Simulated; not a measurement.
The numbers below are computed, except where a source is named.
Species: neutral protactinium. Configuration: [Rn] 5f2 6d1 7s2 (the NIST ground configuration).

Level of theory: scalar-relativistic Kohn-Sham, r2SCAN, spin-polarised, spherical densities, finite nucleus; open shells are filled with parallel spins first (spin-orbit coupling, left out, can overturn this in heavy ions); meta-GGA in the generalised Kohn-Sham scheme; Fermi nuclear charge, rms radius 5.6995 fm (a radial shooting solver on a logarithmic mesh with Libxc functionals).

Energy parts (eV):
part                       energy
total                  -739981.89
kinetic                 865378.43
electron-nucleus      -1868811.18
Hartree                 276049.11
exchange-correlation    -12598.25

Orbitals (lengths in bohr, moments of r in powers of bohr):
orbital,occ.,eigenvalue (eV),<1/r>
1s up,1,-113017.3,120.2
1s down,1,-113017.3,120.2
2s up,1,-21079.86,28.35
2s down,1,-21079.85,28.35
2p up,3,-17585.29,23.82
2p down,3,-17585.28,23.82
3s up,1,-5316.462,10.47
3s down,1,-5316.247,10.47
3p up,3,-4339.910,9.190
3p down,3,-4339.687,9.191
3d up,5,-3473.923,8.528
3d down,5,-3473.749,8.528
4s up,1,-1353.057,4.558
4s down,1,-1352.938,4.558
4p up,3,-1032.688,4.027
4p down,3,-1032.604,4.027
4d up,5,-702.9062,3.635
4d down,5,-702.8059,3.635
4f up,7,-352.1723,3.285
4f down,7,-351.9765,3.285
5s up,1,-299.1264,2.033
5s down,1,-298.4418,2.036
5p up,3,-201.2090,1.759
5p down,3,-200.2339,1.763
5d up,5,-95.5098,1.455
5d down,5,-94.2053,1.459
5f up,2,-2.7029,0.8549
5f down,0,-1.0636,0.8500
6s up,1,-47.3343,0.8673
6s down,1,-45.9227,0.8646
6p up,3,-23.7286,0.6923
6p down,3,-22.3754,0.6912
6d up,1,-2.7352,0.4019
6d down,0,-1.5918,0.3761
7s up,1,-4.4951,0.3079
7s down,1,-3.8483,0.2855
7p up,0,-1.1381,0.2132
7p down,0,-0.8259,0.2116

The highest occupied level is 5f up at -2.703 eV. The spin density at the nucleus is 15.01 e/bohr^3 (1s 0.20, 2s -0.59, 3s -4.86, 4s 6.76, 5s -23.66, 6s 9.86, 7s 27.31).

Run on one thread of a shared host, so times are rough (Arm Neoverse V2): 0.29 s of CPU time, 0.29 s wall, 11 iterations on 2440 mesh points.
